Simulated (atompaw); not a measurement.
## radium (Ra): PAW (atompaw) pseudisation with PBE, scalar-relativistic reference atom.

atompaw 4.2.0.5 input, output lines left out:

```
Ra 88
GGA-PBE scalarrelativistic loggrid 2001 logderivrange -5 5 251
7 7 6 4 0 0
7 0 1.5
7 1 0
6 2 0.5
0 0 0
c
c
c
c
c
v
v
c
c
c
c
v
v
c
c
c
v
c
2
3.00 2.80 2.10 2.60
n
n
y
4.75
n
custom rrkj gramschmidtortho gaussian
bessel
2.25
0.95
3.00
3.00
3.00
3.00
```

- Cutoffs needed: 30 Ry and 70 Ry (the cutoffs (Ry, on a coarse ladder) from which the occupation-weighted sum of valence levels, in a spherical-Bessel basis at the reference potential, stays within 10 and 1 mRy of its value at 400 Ry)
- Ghost test: ghost state, extra bound levels that the all-electron valence spectrum of the same l lacks: s at -26.2 eV; a true bound ghost makes a file unfit for plane-wave use (spherical-Bessel basis up to 400 Ry, 20 bohr box)
- Lowest eigenvalue of the overlap operator: 0.04 (s channel)
- Overlap eigenvalues printed by atompaw (projector basis): 0.048, 0.205, 0.776, 8.13, 11.4, 12.8
- Warning: the pseudo core plus compensation charge is negative at some radii, so no UPF file was written
- Share of each valence orbital outside the PAW sphere: 6s 2 %, 7s 89 %, 6p 11 %, 7p 97 %, 6d 73 %

Cost: the atompaw run behind this needed 13 s of wall time on one thread (processor not recorded).
